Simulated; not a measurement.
`N[CH](F)[InH2]` → `[CH]F` + `[NH2][InH2]`  (formal loss of a carbene)

Gas-phase electronic energies from the program, PBE0-D4/def2-TZVP geometries. CCSD(T)/CBS adds triple-zeta CCSD(T) − MP2 to the extrapolated MP2 energy (def2 sets, frozen cores). This one scheme is used for every species. Functionals use def2-TZVPP. B3LYP here is the variant with VWN-RPA as its local correlation; programs differ in this. def2 core potentials past Kr. For In outer-core shells are correlated without core-valence functions, which leaves a few kJ/mol of doubt a bond. One conformer a species, not always the lowest.

```tsv
level	ΔE (kcal/mol)	difference from CCSD(T)/CBS
LDA (SPW92)	92.2	19.7
PBE-D4	80.4	7.9
r2SCAN-D4	79.7	7.2
PBE0-D4	81.0	8.5
B3LYP-D4	74.9	2.4
CAM-B3LYP-D4	76.1	3.6
ωB97X-V	75.8	3.3
B2PLYP	73.3	0.8
PBE-QIDH	79.5	7.0
PBE	78.9	6.4
revPBE	73.4	0.9
r2SCANh	79.5	7.0
MP2/def2-SVP	79.3	6.8
HF/def2-TZVPP	61.4	-11.1
CCSD(T)/def2-TZVPP	71.8	-0.7
CCSD/CBS(def2)	71.7	-0.8
CCSD(T)/CBS	72.5	0
```

Largest T1 diagnostic among the species: 0.018.

The D4 term adds +2.4 kcal/mol with B3LYP and +1.3 kcal/mol with PBE0; it sums over pairs of atoms, weighted by their polarisabilities, and B3LYP, whose exchange is more repulsive, gets the larger term. At CCSD(T), def2-SVP lies +1.3 kcal/mol from the extrapolated value and def2-TZVPP −0.7 kcal/mol.

CCSD(T)/CBS has its own doubt, a few kJ/mol and more with outer-core shells, so smaller differences from it don't rank the levels.

Wall-clock times of runs on species here (3 to 9 atoms): CCSD(T)/def2-SVP single point (3 runs), 0.46 to 4.5 s each; PBE-D4/def2-TZVPP single point (3 runs), 0.75 to 2.1 s each; wB97X-V/def2-TZVPP single point (3 runs), 1.5 to 6.5 s each; PBE0-D4/def2-TZVP vibrational analysis (3 runs), 5.5 s to 1.7 min each. They ran on 2 to 4 threads of Arm Neoverse V1 (where recorded). Some hosts were shared, so the times are rough. The program was a development build.
